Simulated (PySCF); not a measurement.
One formula, C2H11NSi2, several structures.

PySCF, CAM-B3LYP/def2-SVPD, density fitting, gas phase; each molecule at its own GFN2-xTB geometry, one conformer. Singlet excitations by full TDDFT with frozen cores and triplets by Tamm–Dancoff TDDFT. 

Torsions of the conformers computed, which needn't be the lowest (atom-mapped SMILES):
- `[CH3:1][Si@@H:2]([NH2:3])[CH2:4][SiH3:5]`: C1–Si2–C4–Si5 -177°, H–N3–Si2–C1 -50°, H–N3–Si2–C1 172°
- `[CH3:1][CH2:2][Si@@H:3]([NH2:4])[SiH3:5]`: C1–C2–Si3–N4 63°, H–N4–Si3–C2 -47°, H–N4–Si3–C2 174°
- `[CH3:1][CH2:2][SiH2:3][NH:4][SiH3:5]`: C1–C2–Si3–N4 -176°, C2–Si3–N4–Si5 -177°
- `[NH2:1][SiH2:2][CH2:3][CH2:4][SiH3:5]`: N1–Si2–C3–C4 -167°, Si2–C3–C4–Si5 -69°, H–N1–Si2–C3 47°, H–N1–Si2–C3 -175°
- `[CH3:1][CH2:2][N:3]([SiH3:4])[SiH3:5]`: C1–C2–N3–Si4 -81°
- `[CH3:1][NH:2][SiH2:3][SiH2:4][CH3:5]`: C1–N2–Si3–Si4 -179°, N2–Si3–Si4–C5 50°
- `[CH3:1][NH:2][SiH2:3][CH2:4][SiH3:5]`: C1–N2–Si3–C4 -54°, N2–Si3–C4–Si5 -53°
- `[CH3:1][SiH:2]([CH3:3])[SiH2:4][NH2:5]`: C1–Si2–Si4–N5 64°, H–N5–Si4–Si2 -172°, H–N5–Si4–Si2 51°
- `[CH3:1][N:2]([CH3:3])[SiH2:4][SiH3:5]`: C1–N2–Si4–Si5 74°
- `[CH3:1][CH2:2][SiH2:3][SiH2:4][NH2:5]`: C1–C2–Si3–Si4 54°, C2–Si3–Si4–N5 28°, H–N5–Si4–Si3 48°, H–N5–Si4–Si3 -175°

Reference: `C[Si@@H](N)C[SiH3]`, with HOMO energy -8.73 eV, LUMO energy 1.10 eV, lowest singlet excitation 6.56 eV, lowest triplet excitation 6.20 eV, mean polarisability 86.5 au and dipole moment 0.70 D.

Changes against it:

```csv
molecule,Δ electronic energy (kcal/mol),Δ HOMO energy (eV),Δ LUMO energy (eV),Δ lowest singlet excitation (eV),Δ lowest triplet excitation (eV),Δ mean polarisability (au),Δ dipole moment (D)
CCN([SiH3])[SiH3],+16.9,+0.51,-0.04,-0.50,-0.41,-2.5,+0.07
CN[SiH2][SiH2]C,+21.6,+0.64,-0.23,-0.95,-0.88,+3.4,+0.52
CN[SiH2]C[SiH3],+18.2,+0.60,+0.01,-0.57,-0.47,-0.3,+0.45
C[SiH](C)[SiH2]N,+5.6,+0.15,-0.42,-0.66,-0.68,+2.6,+0.55
CN(C)[SiH2][SiH3],+35.2,+1.18,-0.24,-1.39,-1.38,+4.2,+0.10
CC[SiH2][SiH2]N,+15.7,+0.03,-0.52,-0.70,-0.70,+2.3,+0.61
```

Rows whose labels were lost:

```json
{"row": "P", "Δ electronic energy (kcal/mol)": "+15.8", "Δ HOMO energy (eV)": "-0.02", "Δ LUMO energy (eV)": "-0.04", "Δ lowest singlet excitation (eV)": "-0.19", "Δ lowest triplet excitation (eV)": "-0.17", "Δ mean polarisability (au)": "-0.7", "Δ dipole moment (D)": "+0.83"}
{"row": "Q", "Δ electronic energy (kcal/mol)": "+13.3", "Δ HOMO energy (eV)": "+0.08", "Δ LUMO energy (eV)": "-0.15", "Δ lowest singlet excitation (eV)": "-0.39", "Δ lowest triplet excitation (eV)": "-0.40", "Δ mean polarisability (au)": "+3.3", "Δ dipole moment (D)": "+0.57"}
{"row": "R", "Δ electronic energy (kcal/mol)": "+2.2", "Δ HOMO energy (eV)": "+0.12", "Δ LUMO energy (eV)": "-0.15", "Δ lowest singlet excitation (eV)": "-0.40", "Δ lowest triplet excitation (eV)": "-0.36", "Δ mean polarisability (au)": "-1.5", "Δ dipole moment (D)": "+0.53"}
```

Problem. Which row belongs to which of `CC[Si@@H](N)[SiH3]`, `CC[SiH2]N[SiH3]` and `N[SiH2]CC[SiH3]`?

Solution. P = `N[SiH2]CC[SiH3]`, Q = `CC[Si@@H](N)[SiH3]` and R = `CC[SiH2]N[SiH3]`. P and Q are told apart most clearly by the mean polarisability (-0.7 against +3.3 au); P and R are told apart most clearly by the electronic energy (+15.8 against +2.2 kcal/mol); Q and R are told apart most clearly by the electronic energy (+13.3 against +2.2 kcal/mol).

Problem. Fit a straight line for the change of the lowest singlet excitation against that of the lowest triplet excitation over the labelled rows, and test it on P, Q and R.

Solution. Over the 6 labelled rows the slope is 0.931 eV/eV, the intercept -0.09 eV, r = 0.99 and the standard error 0.05 eV. P: predicted -0.25, computed -0.19 eV; Q: predicted -0.47, computed -0.39 eV; R: predicted -0.43, computed -0.40 eV. The mean miss is 0.056 eV, against 0.47 eV for guessing the labelled rows' mean: the line carries over to these rows.

Run times: 10 timed runs behind this (TDDFT CAM-B3LYP/def2-SVPD; inputs of 16 atoms) took 15 to 72 s of wall time each (median 55 s), on one thread of various AMD EPYC, Arm Neoverse and Intel Xeon processors (where recorded). Some hosts were shared, so the times are rough.
